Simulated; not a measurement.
Gas-phase electronic energies from the program, PBE0-D4/def2-TZVP geometries. CBS: MP2 limit from def2 TZ/QZ plus the TZ coupled-cluster correction, frozen cores. Functionals use def2-TZVPP. B3LYP here is the variant with VWN-RPA as its local correlation; programs differ in this. Each species was taken in one conformer, which may not be the lowest.

Reaction (ligand exchange at a B–C bond): `CBCBO` + `OCS` → `OBSCO` + `CBC`

`CBCBO`:

Cartesian coordinates in Å:
```
C -1.349 -0.331 1.341
B 0.150 -0.333 0.914
C 0.752 0.665 -0.115
B 1.042 -0.127 -1.443
O 0.303 0.024 -2.568
H -2.003 0.317 0.753
H -1.387 0.023 2.382
H -1.771 -1.340 1.375
H 0.878 -1.158 1.399
H 1.742 0.978 0.242
H 0.116 1.539 -0.291
H 1.931 -0.927 -1.516
H -0.403 0.671 -2.475
```

`OCS`:

Z-matrix (Å, degrees):
```
C
S 1 1.793
O 1 1.405 2 110.6
H 1 1.095 2 109.2 3 123.4
H 1 1.097 2 104.5 3 -120.8
H 2 1.343 1 96.4 3 -70.0
H 3 0.962 1 108.1 2 177.5
```

`OBSCO`:

Z-matrix (Å, degrees):
```
C
O 1 1.393
S 1 1.829 2 114.0
H 1 1.088 2 107.2 3 -120.0
H 1 1.095 2 112.5 3 119.5
H 2 0.961 1 108.7 3 -57.5
B 3 1.797 1 102.6 2 -82.9
O 7 1.354 3 120.9 1 -4.2
H 7 1.198 3 116.8 1 177.1
H 8 0.960 7 113.1 3 -179.1
```

`CBC`:

Z-matrix (Å, degrees):
```
C
B 1 1.558
H 1 1.093 2 113.7
H 1 1.102 2 105.5 3 114.6
H 1 1.092 2 115.1 3 -128.0
C 2 1.557 1 123.5 3 143.0
H 2 1.204 1 118.3 3 -36.9
H 6 1.102 2 105.4 1 -101.6
H 6 1.093 2 113.8 1 143.8
H 6 1.093 2 115.0 1 15.7
```

```csv
level,ΔE (kcal/mol),difference from CCSD(T)/CBS
r2SCAN-D4,-17.7,-1.6
PBE0-D4,-16.9,-0.8
B3LYP-D4,-17.0,-0.9
ωB97X-V,-16.2,-0.1
B2PLYP,-16.8,-0.7
r2SCAN,-17.7,-1.6
PBE0,-16.7,-0.6
B3LYP,-16.6,-0.5
MP2/def2-TZVPP,-16.7,-0.6
CCSD/def2-TZVPP,-15.5,0.6
HF/def2-QZVPP,-15.7,0.4
MP2/def2-QZVPP,-16.7,-0.6
SCS-MP2/def2-QZVPP,-16.2,-0.1
HF/CBS(def2),-15.6,0.5
MP2/CBS(def2),-16.8,-0.7
CCSD/CBS(def2),-15.6,0.5
CCSD(T)/CBS,-16.1,0
```

Largest T1 diagnostic among the species: 0.013.

CCSD(T)/CBS has its own doubt, a few kJ/mol and more with outer-core shells, so smaller differences from it don't rank the levels.

Wall times of runs on species here (7 to 13 atoms): PBE0-D4/def2-TZVPP single point (4 runs), 1.2 to 3 s each on 2 to 4 threads; B3LYP-D4/def2-TZVPP single point (4 runs), 1.6 to 4.5 s each on 2 to 4 threads; wB97X-V/def2-TZVPP single point (4 runs), 3 to 7.5 s each on 2 to 4 threads; MP2/def2-QZVPP single point (4 runs), 7.5 to 26 s each on 2 to 4 threads; PBE0-D4/def2-TZVP vibrational analysis (2 runs), 35 to 88 s each on 2 threads; CCSD(T)/def2-TZVPP single point (4 runs), 12 s to 3 min each on 2 to 4 threads. They ran on various Arm Neoverse and Intel Xeon processors (where recorded). Some hosts were shared, and the program was a development build.
